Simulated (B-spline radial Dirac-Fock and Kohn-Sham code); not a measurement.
**X-ray scattering factor of Bk²²⁺**

System: the Bk²²⁺ ion, 1s2 2s2 2p6 3s2 3p6 3d10 4s2 4p6 4d10 4f14 5s2 5p6 5d7.

The computed values come from a radial finite-basis atomic code: Dirac-Fock orbitals of the configuration average with a finite nucleus. f₀ is the Fourier transform of the spherical electron density, S the Waller-Hartree incoherent function, and s = sin θ/λ. The electron scattering factor follows from the Mott-Bethe formula f_e = 0.023934 Å⁻¹·(Z − f₀)/s².

```csv
s (Å⁻¹),f₀,S,f_e (Å)
0,75.000,0.000,–
0.07,74.579,0.347,109.517
0.09,74.306,0.569,67.056
0.11,73.968,0.843,45.557
0.14,73.343,1.343,28.888
0.17,72.583,1.940,20.222
0.22,71.040,3.118,12.837
0.27,69.197,4.469,9.128
0.34,66.217,6.542,6.373
0.42,62.430,9.015,4.690
0.53,56.965,12.392,3.411
0.66,50.719,16.216,2.543
0.83,43.616,20.926,1.855
1.03,37.043,25.940,1.353
1.29,30.619,31.337,0.955
1.61,24.590,36.557,0.669
2.02,19.049,42.097,0.457
2.52,15.141,47.862,0.309
3.15,12.508,53.656,0.204
3.94,9.922,58.628,0.134
4.93,7.244,62.610,0.088
6.16,5.412,65.898,0.058
7.7,4.406,68.579,0.037
```

f₀ starts at the number of electrons, 75, and has fallen to half at s ≈ 1.02 Å⁻¹. The sum of ⟨r²⟩ over the electrons is 11.73 bohr². For an ion f_e diverges as s goes to zero, because of the net charge.
